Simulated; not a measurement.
Tc, configuration [Kr] 4d5 5s2.

All-electron calculation, scalar-relativistic Kohn-Sham, revPBE, spin-polarised, spherical densities, finite nucleus; open shells are filled with parallel spins first (spin-orbit coupling, left out, can overturn this in heavy ions); Fermi nuclear charge, rms radius 4.4112 fm. Program: a radial shooting solver on a logarithmic mesh with Libxc functionals.

Energy parts (Ry):
total: -8571.77110
kinetic: 8850.81822
electron-nucleus: -20658.21574
Hartree: 3492.82552
exchange-correlation: -257.19911

Orbitals (lengths in bohr, moments of r in powers of bohr):
orbital  occ.  eigenvalue (Ry)      <r>      <r^4>
1s up       1        -1533.798  0.03428  6.518e-06
1s down     1        -1533.798  0.03428  6.518e-06
2s up       1        -218.8181   0.1496   0.001197
2s down     1        -218.7732   0.1496   0.001197
2p up       3        -195.8126   0.1304  0.0008580
2p down     3        -195.7792   0.1304  0.0008576
3s up       1        -38.09412   0.4153    0.06030
3s down     1        -38.07234   0.4153    0.06021
3p up       3        -30.54534   0.4163    0.06615
3p down     3        -30.52025   0.4163    0.06597
3d up       5        -18.34198   0.3991    0.07036
3d down     5        -18.30122   0.3989    0.06993
4s up       1         -5.46419    1.061      2.459
4s down     1         -5.23401    1.054      2.403
4p up       3         -3.41381    1.176      3.984
4p down     3         -3.16322    1.169      3.938
4d up       5         -0.57551    1.691      25.32
4d down     0         -0.32654    1.820      44.07
5s up       1         -0.40343    3.203      229.4
5s down     1         -0.30651    3.545      359.6
5p up       0         -0.11611    4.621       1182
5p down     0         -0.08169    5.393       2298

The highest occupied level is 5s down at -4.170 eV. The configuration is held as typed, so some empty levels lie below it. For comparison, the ionisation energy in NIST's Atomic Spectra Database is 7.119 eV (measured). In exact Kohn-Sham theory the highest level is minus the ionisation energy, but local and semilocal functionals leave it too shallow, through self-interaction and a potential that decays too fast; potentials with the right tail come closer. Spin moment in Bohr magnetons: 5. The electron density at the nucleus is 1.023e+05 e/bohr^3 (large components only). The density falls to 0.001 e/bohr^3 at r = 4.76 bohr. Summed over all electrons, <r^2> = 59.42 bohr^2, which gives a Langevin (diamagnetic) susceptibility term of -47.1 x 10^-6 cm^3/mol.

The run behind this needed 0.21 s on one thread of Intel Xeon Platinum 8559C. The host was shared with other jobs, which can slow a run.
